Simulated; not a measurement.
Trial structure: C4H9N, drawn as [H]/N=C/C(C)C.

```xyz
14

N      1.6927    -0.5558     0.9673
C     -1.2349    -0.8114     0.2649
C     -0.2432     1.4728    -0.1581
C     -0.1697    -0.0189    -0.4998
C      1.2067    -0.5649    -0.2214
H      2.6345    -0.9306     1.1512
H     -1.1768    -1.8876    -0.0053
H     -2.2484    -0.4415     0.0001
H     -1.0928    -0.7080     1.3623
H      0.5257     2.0338    -0.7315
H     -0.0740     1.6386     0.9278
H     -1.2417     1.8772    -0.4293
H     -0.3719    -0.1325    -1.5876
H      1.7936    -0.9714    -1.0406
```
Charge 0, spin multiplicity 1.

**Question.** Describe the outcome of relaxing it with PBE0-D3(BJ)/def2-TZVP, restricted.

**Answer.** After 7 energy evaluations the energy has fallen by 3.52 kcal/mol and the intended bonds are there. The end point (Cs): first-order saddle, 116i cm⁻¹. The lowest imaginary mode moves mainly H14. The symmetry of the start probably held the run here.
Pushed off the saddle, the structure relaxes by a further 2.01 kcal/mol and now the bonds are those of the previous point (now against before: another conformation, C–C–C–N torsions 1/124° against 62°). The end point (C1): minimum.

Final geometry:
```xyz
14

N      2.0660    -0.0433     0.5625
C     -1.3033    -0.8337     0.1162
C     -0.2254     1.4466    -0.0222
C     -0.1450    -0.0082    -0.4414
C      1.1531    -0.6536    -0.0621
H      2.8631    -0.6547     0.7315
H     -1.2386    -1.8809    -0.1906
H     -2.2593    -0.4395    -0.2344
H     -1.3051    -0.8012     1.2090
H      0.6022     2.0239    -0.4356
H     -0.1700     1.5366     1.0646
H     -1.1664     1.8874    -0.3589
H     -0.1993    -0.0696    -1.5386
H      1.2417    -1.7084    -0.3633
```

Another start of this set ends 0.97 kcal/mol lower at this level (CC(C)=CN; C1). Bonds are judged by distance (1.2 times the sum of covalent radii, 1.32 for bridging hydrogen, 1.5 where pieces are held stiffly; atoms across a flat four-ring of two O, N, S or halogen bridges, and doubly bridged s-block atoms, are not joined).
